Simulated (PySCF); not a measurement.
Screening by computed properties: pick the candidate that meets the target.

All species are isolated and taken at one optimised geometry, non-relativistic unless stated; the electronic structure was computed with PySCF and density fitting.

The conformers computed, where there is a choice (atom-mapped SMILES and torsion angles):
- `[CH3:1][C:2]#[C:3][CH2:4][C:5](=[O:6])[O:7][SiH3:8]`: C3–C4–C5–O6 142°, C4–C5–O7–Si8 180°
- `[CH3:1][C:2]([CH3:3])([Cl:4])[CH2:5][C:6](=[O:7])[OH:8]`: C1–C2–C5–C6 66°, C2–C5–C6–O7 -7°, H–O8–C6–C5 179°
- `[NH2:1][B:2]([NH2:3])[CH2:4][OH:5]`: N1–B2–C4–O5 -163°, H–N1–B2–N3 4°, H–N1–B2–N3 -177°, H–N3–B2–N1 -173°, H–N3–B2–N1 -3°, H–O5–C4–B2 58°

The conformers of `C[N+]1(C)[AlH2-][CH2]C[C@@H]1OC=O` and `C#CCP1CCC=C1C` aren't listed.

Question: Wanted: static isotropic polarisability between 87 au and 114 au (CAM-B3LYP/def2-SVPD) and HOMO–LUMO gap below 9.4 eV (CAM-B3LYP/def2-SVPD), at PBE0-D3(BJ)/def2-SVP geometries. Which candidate meets both?
A. `C[N+]1(C)[AlH2-][CH2]C[C@@H]1OC=O`
B. `C#CCP1CCC=C1C`
C. `NB(N)CO`
D. `CC#CCC(=O)O[SiH3]`
E. `CC(C)(Cl)CC(=O)O`

Answer: A. Computed values:
| species | static isotropic polarisability | HOMO–LUMO gap |
| --- | --- | --- |
| NB(N)CO | 49.4 au | 9.23 eV |
| CC(C)(Cl)CC(=O)O | 81.5 au | 10.68 eV |
| CC#CCC(=O)O[SiH3] | 91.6 au | 9.58 eV |
| C[N+]1(C)[AlH2-][CH2]C[C@@H]1OC=O | 112.3 au | 8.98 eV |
| C#CCP1CCC=C1C | 115.9 au | 8.65 eV |

Run times: 5 timed runs behind this (TDDFT CAM-B3LYP/def2-SVPD; inputs of 12 to 24 atoms) needed 44 s to 9.5 min of wall time each (median 3.4 min), on one thread of various Arm Neoverse and Intel Xeon processors (where recorded). Some hosts were shared, so the times are rough.
